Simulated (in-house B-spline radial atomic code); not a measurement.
The outermost shell (largest non-relativistic mean radius) with and without relativity; Dirac values are averaged over j. Computed with a B-spline radial code for spherical atoms: non-relativistic Hartree-Fock and Dirac-Hartree-Fock, averages of the configuration (point nuclei without relativity, finite nuclei with it).

For ions that NIST doesn't list, the configuration is carried over from the isoelectronic series.

```
 ion           configuration  outermost shell  radius non-relativistic (bohr)  radius Dirac (bohr)  radius change (%)  level non-relativistic (eV)  level Dirac (eV)  spin-orbit splitting (eV)
Be3+                     1s1               1s                           0.375              0.37489          -0.028402                     -217.691           -217.74                          -
 B3+                     1s2               1s                         0.32449              0.32436          -0.039967                     -259.650           -259.73                          -
Ga3+               [Ar] 3d10               3d                         0.77384              0.77692            0.39824                      -65.530           -65.041                     0.5344
Mo3+                [Kr] 4d3               4d                          1.5925               1.6069            0.90638                      -39.487           -38.967                    0.25673
Xe3+       [Kr] 4d10 5s2 5p3               5p                          2.0502               2.0259            -1.1846                      -41.528           -41.842                     1.7119
Nd3+                [Xe] 4f3               5p                          1.6865               1.6554            -1.8403                      -53.213           -54.078                      3.592
Pm3+                [Xe] 4f4               5p                          1.6573               1.6241            -2.0064                      -54.166           -55.166                     3.8673
Re3+           [Xe] 4f14 5d4               5d                          1.6447               1.6718             1.6452                      -39.988            -38.76                    0.99799
At3+  [Xe] 4f14 5d10 6s2 6p2               6p                          2.3519               2.2681             -3.563                      -35.987           -36.972                     4.2302
Ac3+  [Xe] 4f14 5d10 6s2 6p6               6p                          1.9921               1.9205            -3.5924                      -45.547           -46.936                     7.7046
Cf3+                [Rn] 5f9               6p                          1.7065               1.5882            -6.9278                      -53.903           -59.153                     15.262
Ds3+       [Rn] 5f14 6d5 7s2               7s                          2.7759               2.2639            -18.444                      -31.343           -39.754                          -
```

Timing: 24 timed runs behind this needed 0.01 to 2.4 s of wall time each (median 0.16 s), on one thread (processor not recorded).
